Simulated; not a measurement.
Input (CCSD(T)/6-31G*):

Input:
```yaml
crystal:
  periodic: [false, false, false]
  atoms:
    - {symbol: Ca, position_ang: [-0.00000000, -0.00000000, -0.52111138]}
    - {symbol: O, position_ang: [0.00000000, 0.00000000, 1.30277845]}
basis:
  gaussian:
    orbitals: 6-31G*
magnetization: {spin_polarized: false}
correlation: {method: ccsd_t, electrons: outside_noble_gas}
```

End of the output:

```
WARN dft: RAYON_NUM_THREADS=1 ignored (pool sized by the plan → 1); use --threads N
Functional definition: HF
integrals: 0.02 GiB planned
481 factors; integrals over basis functions are off by at most 6.2e-4 eV
mean field: 0.09 GiB planned
mean field evaluation 1: about -20439.7348 eV, gradient 6.5e1 eV
mean field evaluation 2: about -20439.7487 eV, gradient 6.5e1 eV
mean field evaluation 4: about -20444.9445 eV, gradient 4.2e1 eV
mean field evaluation 8: about -20449.4032 eV, gradient 1.9e-1 eV
mean field evaluation 16: about -20444.9010 eV, gradient 4.2e1 eV
mean field evaluation 32: about -20445.1378 eV, gradient 2.4e1 eV
mean field evaluation 64: about -20438.0041 eV, gradient 1.9e-1 eV
mean field evaluation 96: about -20437.7500 eV, gradient 5.5e0 eV
mean field evaluation 128: about -20438.2811 eV, gradient 5.5e-2 eV
mean field -20449.40093965 eV, -751.5016234303 hartree, gradient 1.6e-6 eV, S^2 0.000000; 0 other end points of the search recorded, 0 dependent functions left out
10 core orbitals not correlated
reference -20449.40093965 eV, -751.5016234303 hartree; 4, 4 occupied and 36, 36 virtual orbitals, 481 factors
second order -6.76514029 eV of doubles, -0.00000000 eV of singles
coupled cluster: 0.07 GiB planned
cycle   1  -5.74903531 eV  change     1.0e0 eV  update   2.0e-1
cycle   2  -6.20547514 eV  change   -4.6e-1 eV  update   1.5e-1
cycle   3  -6.26975901 eV  change   -6.4e-2 eV  update   5.1e-2
cycle   4  -6.30421213 eV  change   -3.4e-2 eV  update   3.0e-2
cycle   5  -6.29308185 eV  change    1.1e-2 eV  update   1.6e-2
cycle   6  -6.29129493 eV  change    1.8e-3 eV  update   1.1e-2
cycle   7  -6.29916521 eV  change   -7.9e-3 eV  update   7.8e-3
cycle   8  -6.29894791 eV  change    2.2e-4 eV  update   3.8e-3
cycle   9  -6.29667644 eV  change    2.3e-3 eV  update   2.2e-3
cycle  10  -6.29788445 eV  change   -1.2e-3 eV  update   1.1e-3
cycle  11  -6.29874681 eV  change   -8.6e-4 eV  update   6.3e-4
cycle  12  -6.29839317 eV  change    3.5e-4 eV  update   3.2e-4
cycle  13  -6.29822102 eV  change    1.7e-4 eV  update   1.8e-4
cycle  14  -6.29835610 eV  change   -1.4e-4 eV  update   5.2e-5
cycle  15  -6.29832003 eV  change    3.6e-5 eV  update   2.6e-5
cycle  16  -6.29830052 eV  change    2.0e-5 eV  update   9.8e-6
cycle  17  -6.29829402 eV  change    6.5e-6 eV  update   4.9e-6
perturbative correction -0.32281519 eV, -0.0118632394 hartree
Total energy: -20456.02204886 eV, -751.7449447058 hartree
```
